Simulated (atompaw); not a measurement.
## PBEsol PAW (atompaw) dataset for terbium, scalar-relativistic all-electron reference.

terbium (Tb), PAW, made with atompaw 4.2.0.5 (PBEsol, scalar-relativistic). Core [Kr] 4d10, reference 4f9 5s2 5p6 5d0 6s2 6p0. Waves: 5s (bound): rc 1.50 bohr; 6s (bound): rc 3.00 bohr; 5p (bound): rc 1.80 bohr; 6p (bound, empty): rc 3.00 bohr; 5d (bound, empty): rc 3.00 bohr; 5d channel at 1.7 Ry: rc 3.00 bohr; 4f (bound): rc 1.05 bohr; 4f channel at 0.95 Ry: rc 1.05 bohr. Local part: troulliermartins scheme with l = 4 at 0 Ry, radius 2.10 bohr. Core correction: smooth core density matched at 2.10 bohr. Augmentation charge: besselshape compensation charge, radius 2.95 bohr; PAW radius 3.00 bohr; waves and projectors: custom polynom2 7 10 vanderbiltortho.

All-electron outer shells of the reference configuration (PBEsol, scalar-relativistic, ld1.x):

```tsv
shell	level (eV)	outermost node (bohr)	outermost maximum (bohr)
4p	-280.06	0.28	0.53
4d	-146.80	0.26	0.55
5s	-47.52	0.64	1.18
5p	-24.85	0.69	1.35
6s	-3.72	1.60	3.49
4f	-3.07	–	0.56
5d	-1.32	0.78	2.12
6p	-1.15	1.96	4.83
```

**Question.** Does the generator finish with these settings?

**Answer.** Yes, a potential is produced.

**Question.** Is the overlap operator S = 1 + Σ q|β⟩⟨β| positive definite (Bessel basis up to 400 Ry)?

**Answer.** Yes: its lowest eigenvalue is 0.34 (s channel).

A Bessel basis up to 400 Ry misses an occupied level by 0.32 Ry, so cutoffs and ghosts were not judged.

Run time: the atompaw run behind this took 37 s of wall time on one thread (processor not recorded).
